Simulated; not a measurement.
The numbers below are computed, except where a source is named.
Pd3+, 43 electrons, occupied as [Kr] 4d7.

Level of theory: Dirac Kohn-Sham, BLYP, spin-unpolarised, spherical densities, finite nucleus; open shells fill j = l - 1/2 first; Fermi nuclear charge, rms radius 4.5318 fm (a radial shooting solver on a logarithmic mesh with Libxc functionals).

Energy parts (hartree):
part                        energy
total                  -5045.08373
kinetic                 5269.89540
electron-nucleus      -12164.44006
Hartree                 1992.91855
exchange-correlation    -143.45762

Orbitals (lengths in bohr, moments of r in powers of bohr; r(max) is where P^2 peaks):
orbital  occ.  eigenvalue (hartree)     <r^2>      <r>   r(max)  small-component weight
1s1/2       2             -889.2304  0.001371  0.03185  0.02065                2.83e-02
2s1/2       2             -131.1096   0.02250   0.1380   0.1169                5.91e-03
2p1/2       2             -121.7380   0.01685   0.1171  0.09049                5.92e-03
2p3/2       4             -115.8772   0.01818   0.1221  0.09466                5.69e-03
3s1/2       2             -24.87738    0.1646   0.3791   0.3420                1.65e-03
3p1/2       2             -21.17869    0.1603   0.3712   0.3284                1.59e-03
3p3/2       4             -20.15706    0.1696   0.3821   0.3382                1.53e-03
3d3/2       4             -13.60422    0.1510   0.3556   0.2805                1.42e-03
3d5/2       6             -13.40043    0.1538   0.3591   0.2833                1.40e-03
4s1/2       2              -4.62239    0.9948   0.9374   0.8489                4.16e-04
4p1/2       2              -3.46686     1.152    1.004   0.8885                3.63e-04
4p3/2       4              -3.29718     1.220    1.033   0.9127                3.46e-04
4d3/2       4              -1.53580     2.007    1.303    1.052                2.22e-04
4d5/2       3              -1.51466     2.048    1.316    1.062                2.18e-04

The highest occupied level is 4d5/2 at -41.216 eV. For comparison, the ionisation energy in NIST's Atomic Spectra Database is 46 eV (theoretical). In exact Kohn-Sham theory the highest level is minus the ionisation energy, but local and semilocal functionals leave it too shallow, through self-interaction and a potential that decays too fast; potentials with the right tail come closer. The electron density at the nucleus is 1.328e+05 e/bohr^3. Summed over all electrons, <r^2> = 26.35 bohr^2, which gives a Langevin (diamagnetic) susceptibility term of -20.9 x 10^-6 cm^3/mol. The density falls to 0.001 e/bohr^3 at r = 3.14 bohr.

Beside tabulated values, note that spin-unpolarised runs miss the spin-polarisation part of the exchange energy of open shells.

The calculation behind this took 0.1 s of wall time on one thread (processor not recorded).
